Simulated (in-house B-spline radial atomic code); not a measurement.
Whole-atom quantities along the 99-electron series, configuration 1s2 2s2 2p6 3s2 3p6 3d10 4s2 4p6 4d10 4f14 5s2 5p6 5d10 5f5/2(6) 5f7/2(7) 6s2 6p6. Breit and QED terms are first order and not part of the total energy; the density at the nucleus is averaged over the nuclear charge. Computed with a radial B-spline atomic code at the basis-set limit: Dirac-Hartree-Fock, jj configuration that fills j = l - 1/2 first, finite nuclei.

For ions that NIST doesn't list, the configuration is carried over from the isoelectronic series.

| ion | Z | E/Z² (Eh) | Σ<r²> (bohr²) | n(0)/Z³ (bohr⁻³) | Lamb diamagnetic shielding (ppm) | repulsion over attraction | Breit energy (eV) | vacuum polarisation (eV) |
| --- | --- | --- | --- | --- | --- | --- | --- | --- |
| Mt10+ | 109 | -3.6951 | 29.29 | 17.26 | 19437.7 | 0.12251 | 1884.47 | -646.74 |
| Ds11+ | 110 | -3.7195 | 27.791 | 18.26 | 19823.9 | 0.12111 | 1953.78 | -690.77 |
| Rg12+ | 111 | ? | ? | ? | ? | ? | ? | ? |
| Cn13+ | 112 | -3.7693 | 25.168 | 20.614 | 20630.6 | 0.11822 | 2099.88 | -789.74 |
| Fl15+ | 114 | -3.8205 | 22.946 | 23.29 | 21484.8 | 0.11527 | 2256.45 | -904.05 |
| Mc16+ | 115 | ? | ? | ? | ? | ? | ? | ? |
| Lv17+ | 116 | -3.8733 | 21.035 | 26.441 | 22394.3 | 0.11224 | 2424.65 | -1037.12 |
| Ts18+ | 117 | -3.9004 | 20.176 | 28.218 | 22872.1 | 0.11069 | 2513.49 | -1111.76 |
| Og19+ | 118 | -3.928 | 19.373 | 30.138 | 23366.6 | 0.10914 | 2605.71 | -1192.37 |

Problem. Fill in the row of Rg12+.

Solution. E/Z² (Eh): -3.7442; Σ<r²> (bohr²): 26.422; n(0)/Z³ (bohr⁻³): 19.423; Lamb diamagnetic shielding (ppm): 20222; repulsion over attraction: 0.11967; Breit energy (eV): 2025.61; vacuum polarisation (eV): -738.63.

Problem. Fill in the row of Mc16+.

Solution. E/Z² (Eh): -3.8467; Σ<r²> (bohr²): 21.956; n(0)/Z³ (bohr⁻³): 24.845; Lamb diamagnetic shielding (ppm): 21932.9; repulsion over attraction: 0.11376; Breit energy (eV): 2339.08; vacuum polarisation (eV): -968.35.

Problem. With what power of Z does the column «vacuum polarisation (eV)» change over this range?

Solution. A fit of the logarithm of its size against log Z from Z = 109 to 118 has slope 7.71.

Run times: 9 timed runs behind this took 1.1 to 1.7 s of wall time each (median 1.6 s), on one thread (processor not recorded).
